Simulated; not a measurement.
Minus the highest occupied eigenvalue as an estimate of the ionisation energy, Lr to Lr19+. The LB94 potential has the -1/r tail that LDA and GGA lack but no energy functional. Method: Dirac Kohn-Sham, LB94 model potential, spin-unpolarised, spherical densities, finite nucleus; open shells fill j = l - 1/2 first; Fermi nuclear charge, rms radius 5.95 fm (estimated from 0.836 A^(1/3) + 0.57 fm); computed with a radial shooting solver on a logarithmic mesh with Libxc functionals.

| species | configuration | HOMO | -e(HOMO) (eV) | <r> (bohr) | IE, NIST (eV) | kind |
|---|---|---|---|---|---|---|
| Lr | [Rn] 5f14 7s2 7p1 | 7p1/2 | 5.297 | 4.14 | 4.96 | exp. |
| Lr+ | [Rn] 5f14 7s2 | 7s1/2 | 16.046 | 3.02 | 14.54 | theory |
| Lr2+ | [Rn] 5f14 7s1 | 7s1/2 | 23.930 | 2.84 | 21.80 | theory |
| Lr3+ | [Rn] 5f14 | 5f7/2 | 44.693 | 0.997 | 43.6 | semi-emp. |
| Lr4+ | [Rn] 5f13 | 5f7/2 | 62.508 | 0.965 | 56 | theory |
| Lr5+ | [Rn] 5f12 | 5f7/2 | 81.542 | 0.938 | 80 | theory |
| Lr6+ | [Rn] 5f11 | 5f7/2 | 101.66 | 0.914 | 96 | theory |
| Lr7+ | [Rn] 5f10 | 5f7/2 | 122.77 | 0.893 | 121 | theory |
| Lr8+ | [Rn] 5f9 | 6p3/2 | 143.35 | 1.36 | 143 | theory |
| Lr9+ | [Rn] 5f8 | 6p3/2 | 161.99 | 1.33 | 165 | theory |
| Lr10+ | [Rn] 5f7 | 6p3/2 | 181.20 | 1.30 | 197 | theory |
| Lr11+ | [Rn] 5f6 | 6p3/2 | 200.93 | 1.27 | 216 | theory |
| Lr12+ | [Rn] 5f5 | 6p3/2 | 221.22 | 1.25 | 244 | theory |
| Lr13+ | [Rn] 5f4 | 6p3/2 | 242.01 | 1.22 | 269 | theory |
| Lr14+ | [Hg] 5f8 6p1 | 5f7/2 | 270.38 | 0.824 | 290 | theory |
| Lr15+ | [Hg] 5f8 | 5f7/2 | 293.51 | 0.816 | 322 | theory |
| Lr16+ | [Hg] 5f7 | 5f7/2 | 320.36 | 0.803 | 344 | theory |
| Lr17+ | [Hg] 5f6 | 5f5/2 | 351.97 | 0.779 | 374 | theory |
| Lr18+ | [Hg] 5f5 | 5f5/2 | 380.42 | 0.767 | 403 | theory |
| Lr19+ | [Hg] 5f4 | 5f5/2 | 409.51 | 0.756 | 431 | theory |

Reference values: NIST Atomic Spectra Database (exp. = measured, semi-emp. = semi-empirical, theory = theoretical value adopted there). Spin polarisation and multiplet splitting are left out.

Beside tabulated values, note that spin-unpolarised runs miss the spin-polarisation part of the exchange energy of open shells.

Timing: 20 timed runs behind this took 0.22 to 5.4 s of wall time each (median 0.25 s), on one thread (processor not recorded).
